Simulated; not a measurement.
Values are calculated unless marked as measured or tabulated.
Valence configurations of Cf (all share [Rn]). Level of theory: Dirac Kohn-Sham, PBE, spin-unpolarised, spherical densities, finite nucleus; open shells fill j = l - 1/2 first; Fermi nuclear charge, rms radius 5.84 fm (estimated from 0.836 A^(1/3) + 0.57 fm) (a radial shooting solver on a logarithmic mesh with Libxc functionals). Energies are relative to 5f10 7s2; eigenvalues in eV.

| valence | E (eV) | e(5f5/2) | e(5f7/2) | e(6d3/2) | e(7p1/2) | e(7p3/2) |
|---|---|---|---|---|---|---|
| 5f10 7s2 | 0.000 | -4.685 | -3.082 | - | - | - |
| 5f10.5 7s1.5 | 0.864 | -2.537 | -0.987 | - | - | - |
| 5f10 6d0.5 7s1.5 | 1.476 | -4.442 | -2.840 | -0.946 | - | - |
| 5f9.5 7s2 7p0.5 | 1.495 | -7.766 | -6.109 | - | -1.859 | - |
| 5f10 7s1 7p1 | 2.740 | -5.947 | -4.340 | - | -1.906 | - |
| 5f10 6d1 7s1 | 2.960 | -4.281 | -2.681 | -0.909 | - | - |
| 5f9 6d1 7s2 | 3.456 | -8.642 | -6.940 | -2.059 | - | - |
| 5f9 7s2 7p1 | 4.279 | -10.976 | -9.266 | - | -2.356 | - |
| 5f9.5 7p2.5 | 8.207 | -10.347 | -8.683 | - | -2.992 | -2.103 |

NIST lists [Rn] 5f10 7s2 as the ground configuration; this level of theory agrees among the configurations tried. The energies are those of spherical spin-averaged densities, not of single terms. No valid solution was reached for [Rn] 5f11 7s1.

Cost: 10 timed runs behind this (1 unconverged or failed) lasted 0.22 to 2.1 s of wall time each (median 0.23 s), on one thread (processor not recorded).
